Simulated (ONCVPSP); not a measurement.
# Pseudopotential generation for Nb (Z = 41): ONCV, PBE, scalar-relativistic.

Nb (Z = 41), optimised norm-conserving Vanderbilt (ONCV), made with ONCVPSP 4.0.1 (PBE, scalar-relativistic). Core [Ar] 3d10, reference 4s2 4p6 4d4 5s0.75 5p0.25. Waves: 4s+5s: rc 1.55 bohr, ncon 4, nbas 8, qcut 9.5 1/bohr, 2 projectors; 4p+5p: rc 2.20 bohr, ncon 4, nbas 7, qcut 5.9 1/bohr, 2 projectors; 4d: rc 2.45 bohr, ncon 5, nbas 10, qcut 5.3 1/bohr, 3 projectors, debl 1.5 Ha. Local part: polynomial inside 1.30 bohr (lpopt 5, dvloc0 0 Ha). Core correction: none.

All-electron outer shells of the reference configuration (PBE, scalar-relativistic, ld1.x):

| shell | level (eV) | outermost node (bohr) | outermost maximum (bohr) |
| --- | --- | --- | --- |
| 3p | -347.16 | 0.17 | 0.39 |
| 3d | -196.61 | – | 0.33 |
| 4s | -58.72 | 0.53 | 1.04 |
| 4p | -34.85 | 0.54 | 1.12 |
| 5s | -4.20 | 1.41 | 3.08 |
| 4d | -3.34 | 0.55 | 1.49 |
| 5p | -1.29 | 1.62 | 4.21 |

(1) Does this generation succeed?

## Answers

(1) No. ONCVPSP 4.0.1 stopped with "ERROR pspot: first pseudo wave function has node, program will stop": the optimised pseudo-wave of the first projector has a node, so the radial equation cannot be inverted for a potential. It happened in the s channel.

Run time: the ONCVPSP run behind this lasted 0.15 s of wall time on one thread (processor not recorded).
